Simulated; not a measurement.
Species: ortho-carborane with one electron removed (charge 1, multiplicity 2), formula C₂H₁₂B₁₀.

Problem. How many basis functions does the program with frozen-core CCSD(T)/def2-SVP // B3LYP-D3(BJ)/def2-SVP use, how many core orbitals are frozen, and how many electrons are correlated?

Solution. 228 basis functions and 12 frozen orbitals, which leaves 49 correlated electrons. Core time is of the order of hours.
